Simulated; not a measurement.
Results at the PBE0-D4/def2-TZVP geometry: size of the dipole moment (ωB97M-V/def2-TZVPP) 2.12 D; HOMO–LUMO gap (PBE0/def2-TZVPP) 3.80 eV; HOMO–LUMO gap (B3LYP/def2-TZVPP) 3.42 eV.

Task: Which molecule gave them?
A. `C/C=C1/C[Se]1`
B. `C=C(C)C(F)Cl`
C. `CC(C)=C=[Se]`
D. `CC[CH2][ZnH]`

Result: C. The others give `C/C=C1/C[Se]1`: 1.58, 5.57, 5.11; `C=C(C)C(F)Cl`: 2.16, 7.28, 6.82; `CC[CH2][ZnH]`: 0.70, 6.65, 6.20.

B3LYP here is the variant with VWN-RPA as its local correlation; programs differ in this.

Wall times of runs on species here: PBE0-D4/def2-TZVP relaxation (4 runs), 19 to 50 s each. They ran on 4 threads of Arm Neoverse V1. Shared hosts; development build.
